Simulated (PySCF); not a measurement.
PySCF input for CH7FOSi2, SMILES F[Si@@H](O[SiH3])C, M06-2X/def2-TZVP. Geometry optimised at B3LYP-D3(BJ)/def2-SVP. The structure was generated by enumeration; whether it is a known compound was not checked. Other conformers were not sampled.

```python
import numpy as np
from pyscf import gto, scf, dft, lo
from pyscf.data import radii
from pyscf.prop.polarizability import rks as pol

mol = gto.M(
    atom='''
    C     1.84967771    1.23293002   -0.17064393
    Si    0.99188974   -0.41459783   -0.09456384
    F     0.98464944   -0.91079122    1.45759825
    O    -0.57313324   -0.29024844   -0.59609051
    Si   -2.09557016    0.30097660   -0.28257153
    H     1.86557252    1.61696825   -1.20335531
    H     1.32870344    1.96989988    0.46179525
    H     2.89026260    1.15339000    0.18270978
    H     1.65094155   -1.47083838   -0.89591031
    H    -2.84949030   -0.65010348    0.57985434
    H    -2.80589295    0.47147597   -1.57843958
    H    -2.00341600    1.62143313    0.40744454
    ''',
    basis='def2-TZVP',
    charge=0,
    spin=0,
    max_memory=1600,
    verbose=4,
)
mf = dft.RKS(mol, xc='m06-2x').density_fit(auxbasis='def2-universal-jkfit')
mf.grids.level = 4
mf.conv_tol = 1e-10
mf.max_cycle = 100
mf.kernel()
mf.analyze()

# [left out here: the lines that compute and print the populations, bond orders and multipoles]
```

Log of the run:

```
[...]
MO #147 energy= 2.61476372683459   occ= 0
MO #148 energy= 2.64220108688808   occ= 0
MO #149 energy= 2.68786228216789   occ= 0
MO #150 energy= 2.70697030885189   occ= 0
MO #151 energy= 2.8160543066153    occ= 0
MO #152 energy= 2.8430121220646    occ= 0
MO #153 energy= 2.86777637239375   occ= 0
MO #154 energy= 2.87104876382283   occ= 0
MO #155 energy= 2.91993279220974   occ= 0
MO #156 energy= 2.93987121591287   occ= 0
MO #157 energy= 3.12213411531083   occ= 0
MO #158 energy= 3.13622317317685   occ= 0
MO #159 energy= 3.22473384914823   occ= 0
MO #160 energy= 3.30674228016487   occ= 0
MO #161 energy= 3.31161560640251   occ= 0
MO #162 energy= 3.31869532427619   occ= 0
MO #163 energy= 3.39380342666932   occ= 0
MO #164 energy= 3.44444053450183   occ= 0
MO #165 energy= 3.47084691694664   occ= 0
MO #166 energy= 3.51895620670529   occ= 0
MO #167 energy= 3.53730912132889   occ= 0
MO #168 energy= 3.55356995294532   occ= 0
MO #169 energy= 3.62155362953188   occ= 0
MO #170 energy= 3.79742783051314   occ= 0
MO #171 energy= 4.10368617459258   occ= 0
MO #172 energy= 4.19740161426127   occ= 0
MO #173 energy= 4.20296073965784   occ= 0
MO #174 energy= 4.33395708990455   occ= 0
MO #175 energy= 5.15875499204818   occ= 0
MO #176 energy= 5.16184154550302   occ= 0
MO #177 energy= 5.22438635190987   occ= 0
MO #178 energy= 5.2324110001843    occ= 0
MO #179 energy= 5.31940647767384   occ= 0
MO #180 energy= 5.3424106060158    occ= 0
MO #181 energy= 5.38415789704796   occ= 0
MO #182 energy= 6.25225652259432   occ= 0
MO #183 energy= 6.26500968430404   occ= 0
MO #184 energy= 6.30572202334839   occ= 0
MO #185 energy= 6.39284149619727   occ= 0
MO #186 energy= 6.40532037534004   occ= 0
MO #187 energy= 6.44462702472442   occ= 0
MO #188 energy= 6.56009353836176   occ= 0
MO #189 energy= 6.66701966324498   occ= 0
MO #190 energy= 6.70387767503068   occ= 0
MO #191 energy= 6.79630202491313   occ= 0
MO #192 energy= 6.93110721260167   occ= 0
MO #193 energy= 6.93193221964939   occ= 0
MO #194 energy= 6.94559098347952   occ= 0
MO #195 energy= 6.96285225808088   occ= 0
MO #196 energy= 6.97743034965824   occ= 0
MO #197 energy= 6.99477960244827   occ= 0
MO #198 energy= 7.07538627766228   occ= 0
MO #199 energy= 7.28278009131559   occ= 0
MO #200 energy= 8.36155932703019   occ= 0
MO #201 energy= 8.372908867332     occ= 0
MO #202 energy= 8.59145122096774   occ= 0
MO #203 energy= 8.61712404967762   occ= 0
MO #204 energy= 8.77386351441788   occ= 0
MO #205 energy= 11.1624054832154   occ= 0
MO #206 energy= 11.779457375419    occ= 0
MO #207 energy= 22.2635211009807   occ= 0
MO #208 energy= 43.8076131682837   occ= 0
MO #209 energy= 57.1367474826694   occ= 0
 ** Mulliken pop on meta-lowdin orthogonal AOs  **
 ** Mulliken pop  **
pop of  0 C 1s            1.99995
pop of  0 C 2s            1.08223
pop of  0 C 3s            0.00148
pop of  0 C 4s            0.00315
pop of  0 C 5s            0.00023
pop of  0 C 2px           1.16388
pop of  0 C 2py           1.23230
pop of  0 C 2pz           1.13699
pop of  0 C 3px           0.00138
pop of  0 C 3py           0.00197
pop of  0 C 3pz           0.00160
pop of  0 C 4px           0.00042
pop of  0 C 4py           0.00097
pop of  0 C 4pz           0.00029
pop of  0 C 3dxy          0.00129
pop of  0 C 3dyz          0.00052
pop of  0 C 3dz^2         0.00148
pop of  0 C 3dxz          0.00090
pop of  0 C 3dx2-y2       0.00109
pop of  0 C 4dxy          0.00022
pop of  0 C 4dyz          0.00052
pop of  0 C 4dz^2         0.00011
pop of  0 C 4dxz          0.00016
pop of  0 C 4dx2-y2       0.00047
pop of  0 C 4f-3          0.00005
pop of  0 C 4f-2          0.00016
pop of  0 C 4f-1          0.00057
pop of  0 C 4f+0          0.00051
pop of  0 C 4f+1          0.00004
pop of  0 C 4f+2          0.00010
pop of  0 C 4f+3          0.00083
pop of  1 Si 1s           1.99999
pop of  1 Si 2s           1.99967
pop of  1 Si 3s           0.87992
pop of  1 Si 4s           0.00577
pop of  1 Si 5s           0.00039
pop of  1 Si 2px          1.99993
pop of  1 Si 2py          1.99994
pop of  1 Si 2pz          1.99993
pop of  1 Si 3px          0.51714
pop of  1 Si 3py          0.71198
pop of  1 Si 3pz          0.45892
pop of  1 Si 4px          0.00797
pop of  1 Si 4py          0.01112
pop of  1 Si 4pz          0.01275
pop of  1 Si 5px          0.00206
pop of  1 Si 5py          0.00121
pop of  1 Si 5pz          0.00200
pop of  1 Si 6px          0.00014
pop of  1 Si 6py          0.00008
pop of  1 Si 6pz          0.00010
pop of  1 Si 3dxy         0.01412
pop of  1 Si 3dyz         0.01155
pop of  1 Si 3dz^2        0.01108
pop of  1 Si 3dxz         0.01452
pop of  1 Si 3dx2-y2      0.00777
pop of  1 Si 4dxy         0.00270
pop of  1 Si 4dyz         0.00330
pop of  1 Si 4dz^2        0.00355
pop of  1 Si 4dxz         0.00257
pop of  1 Si 4dx2-y2      0.00209
pop of  1 Si 4f-3         0.00060
pop of  1 Si 4f-2         0.00067
pop of  1 Si 4f-1         0.00088
pop of  1 Si 4f+0         0.00098
pop of  1 Si 4f+1         0.00131
pop of  1 Si 4f+2         0.00054
pop of  1 Si 4f+3         0.00071
pop of  2 F 1s            1.99999
pop of  2 F 2s            1.84508
pop of  2 F 3s            0.00221
pop of  2 F 4s            0.00042
pop of  2 F 5s            0.00006
pop of  2 F 2px           1.92900
pop of  2 F 2py           1.92538
pop of  2 F 2pz           1.80709
pop of  2 F 3px           0.00209
pop of  2 F 3py           0.00286
pop of  2 F 3pz           0.00077
pop of  2 F 4px           0.00041
pop of  2 F 4py           0.00050
pop of  2 F 4pz           0.00155
pop of  2 F 3dxy          0.00022
pop of  2 F 3dyz          0.00227
pop of  2 F 3dz^2         0.00368
pop of  2 F 3dxz          0.00167
pop of  2 F 3dx2-y2       0.00021
pop of  2 F 4dxy          0.00004
pop of  2 F 4dyz          0.00035
pop of  2 F 4dz^2         0.00061
pop of  2 F 4dxz          0.00025
pop of  2 F 4dx2-y2       0.00004
pop of  2 F 4f-3          0.00000
pop of  2 F 4f-2          0.00002
pop of  2 F 4f-1          0.00010
pop of  2 F 4f+0          0.00012
pop of  2 F 4f+1          0.00005
pop of  2 F 4f+2          0.00002
pop of  2 F 4f+3          0.00000
pop of  3 O 1s            1.99998
pop of  3 O 2s            1.60939
pop of  3 O 3s            0.00134
pop of  3 O 4s            0.00085
pop of  3 O 5s            0.00010
pop of  3 O 2px           1.56909
pop of  3 O 2py           1.82577
pop of  3 O 2pz           1.81948
pop of  3 O 3px           0.00123
pop of  3 O 3py           0.00709
pop of  3 O 3pz           0.00622
pop of  3 O 4px           0.00332
pop of  3 O 4py           0.00115
pop of  3 O 4pz           0.00120
pop of  3 O 3dxy          0.00081
pop of  3 O 3dyz          0.00099
pop of  3 O 3dz^2         0.00135
pop of  3 O 3dxz          0.00129
pop of  3 O 3dx2-y2       0.00177
pop of  3 O 4dxy          0.00015
pop of  3 O 4dyz          0.00015
pop of  3 O 4dz^2         0.00018
pop of  3 O 4dxz          0.00017
pop of  3 O 4dx2-y2       0.00023
pop of  3 O 4f-3          0.00047
pop of  3 O 4f-2          0.00007
pop of  3 O 4f-1          0.00003
pop of  3 O 4f+0          0.00017
pop of  3 O 4f+1          0.00027
pop of  3 O 4f+2          0.00029
pop of  3 O 4f+3          0.00050
pop of  4 Si 1s           1.99999
pop of  4 Si 2s           1.99968
pop of  4 Si 3s           1.01112
pop of  4 Si 4s           0.00417
pop of  4 Si 5s           0.00027
pop of  4 Si 2px          1.99993
pop of  4 Si 2py          1.99994
pop of  4 Si 2pz          1.99994
pop of  4 Si 3px          0.51339
pop of  4 Si 3py          0.77748
pop of  4 Si 3pz          0.81652
pop of  4 Si 4px          0.00870
pop of  4 Si 4py          0.01142
pop of  4 Si 4pz          0.01187
pop of  4 Si 5px          0.00158
pop of  4 Si 5py          0.00069
pop of  4 Si 5pz          0.00058
pop of  4 Si 6px          0.00010
pop of  4 Si 6py          0.00003
pop of  4 Si 6pz          0.00003
pop of  4 Si 3dxy         0.01018
pop of  4 Si 3dyz         0.00872
pop of  4 Si 3dz^2        0.00574
pop of  4 Si 3dxz         0.01423
pop of  4 Si 3dx2-y2      0.01141
pop of  4 Si 4dxy         0.00150
pop of  4 Si 4dyz         0.00176
pop of  4 Si 4dz^2        0.00093
pop of  4 Si 4dxz         0.00233
pop of  4 Si 4dx2-y2      0.00175
pop of  4 Si 4f-3         0.00059
pop of  4 Si 4f-2         0.00044
pop of  4 Si 4f-1         0.00003
pop of  4 Si 4f+0         0.00039
pop of  4 Si 4f+1         0.00054
pop of  4 Si 4f+2         0.00066
pop of  4 Si 4f+3         0.00039
pop of  5 H 1s            0.85878
pop of  5 H 2s            0.00340
pop of  5 H 3s            0.00225
pop of  5 H 2px           0.00002
pop of  5 H 2py           0.00017
pop of  5 H 2pz           0.00053
pop of  6 H 1s            0.85931
pop of  6 H 2s            0.00367
pop of  6 H 3s            0.00231
pop of  6 H 2px           0.00012
pop of  6 H 2py           0.00036
pop of  6 H 2pz           0.00020
pop of  7 H 1s            0.85722
pop of  7 H 2s            0.00356
pop of  7 H 3s            0.00227
pop of  7 H 2px           0.00057
pop of  7 H 2py           0.00006
pop of  7 H 2pz           0.00007
pop of  8 H 1s            1.12190
pop of  8 H 2s            0.00418
pop of  8 H 3s            0.00104
pop of  8 H 2px           0.00112
pop of  8 H 2py           0.00311
pop of  8 H 2pz           0.00171
pop of  9 H 1s            1.10253
pop of  9 H 2s            0.00358
pop of  9 H 3s            0.00094
pop of  9 H 2px           0.00120
pop of  9 H 2py           0.00235
pop of  9 H 2pz           0.00174
pop of  10 H 1s           1.10125
pop of  10 H 2s           0.00355
pop of  10 H 3s           0.00082
pop of  10 H 2px          0.00108
pop of  10 H 2py          0.00011
pop of  10 H 2pz          0.00400
pop of  11 H 1s           1.11254
pop of  11 H 2s           0.00306
pop of  11 H 3s           0.00106
pop of  11 H 2px          0.00020
pop of  11 H 2py          0.00387
pop of  11 H 2pz          0.00110
 [note: PySCF takes these on meta-Lowdin orbitals]
 ** Mulliken atomic charges  **
charge of    0C =     -0.63587
charge of    1Si =      1.31004
charge of    2F =     -0.52707
charge of    3O =     -0.85513
charge of    4Si =      0.78097
charge of    5H =      0.13485
charge of    6H =      0.13403
charge of    7H =      0.13624
charge of    8H =     -0.13307
charge of    9H =     -0.11234
charge of   10H =     -0.11081
charge of   11H =     -0.12184
Dipole moment(X, Y, Z, Debye):  0.26080,  1.25617, -1.04539
Mulliken charges [-0.5763  0.6997 -0.3563 -0.4457  0.3222  0.1598  0.1632  0.1608 -0.0385
 -0.0258 -0.0303 -0.0327] spin [0. 0. 0. 0. 0. 0. 0. 0. 0. 0. 0. 0.]
lowdin charges [-0.4528  0.0737 -0.0238 -0.0075  0.1742  0.1366  0.1375  0.1366 -0.0383
 -0.0442 -0.0452 -0.0468] spin [0. 0. 0. 0. 0. 0. 0. 0. 0. 0. 0. 0.]
meta_lowdin charges [-0.6359  1.31   -0.5271 -0.8551  0.781   0.1348  0.134   0.1362 -0.1331
 -0.1123 -0.1108 -0.1218] spin [0. 0. 0. 0. 0. 0. 0. 0. 0. 0. 0. 0.]
IAO charges [-0.7776  1.4659 -0.5597 -0.9091  0.9191  0.1628  0.1621  0.1644 -0.172
 -0.1497 -0.147  -0.1593] spin [0. 0. 0. 0. 0. 0. 0. 0. 0. 0. 0. 0.]
bond order C1-Si2: Mayer 1.010, Wiberg (Lowdin) 1.219
bond order Si2-F3: Mayer 1.035, Wiberg (Lowdin) 1.649
bond order Si2-O4: Mayer 1.121, Wiberg (Lowdin) 1.567
bond order Si2-Si5: Mayer 0.055, Wiberg (Lowdin) 0.188
bond order O4-Si5: Mayer 1.083, Wiberg (Lowdin) 1.560
bond order C1-H6: Mayer 0.937, Wiberg (Lowdin) 0.897
bond order C1-H7: Mayer 0.937, Wiberg (Lowdin) 0.896
bond order C1-H8: Mayer 0.941, Wiberg (Lowdin) 0.898
bond order Si2-H9: Mayer 0.975, Wiberg (Lowdin) 0.915
bond order Si5-H10: Mayer 0.962, Wiberg (Lowdin) 0.971
bond order Si5-H11: Mayer 0.964, Wiberg (Lowdin) 0.972
bond order Si5-H12: Mayer 0.958, Wiberg (Lowdin) 0.968
dipole / D [ 0.2608  1.2562 -1.0454] traceless quadrupole (Buckingham) / D A [[ 4.7653  1.2914 -2.5391]
 [ 1.2914 -0.6046  1.7041]
 [-2.5391  1.7041 -4.1607]]
ESP charges [-0.8243  0.9456 -0.3419 -0.4458  0.3778  0.2043  0.2219  0.2072 -0.1509
 -0.0592 -0.0647 -0.0701]
Isotropic polarizability 62.0567986539
Polarizability anisotropy 10.2458300563
 [note: both in bohr^3; PySCF takes this anisotropy from the diagonal elements only, so it lies a little below the rotationally invariant value]
```

The run converged.
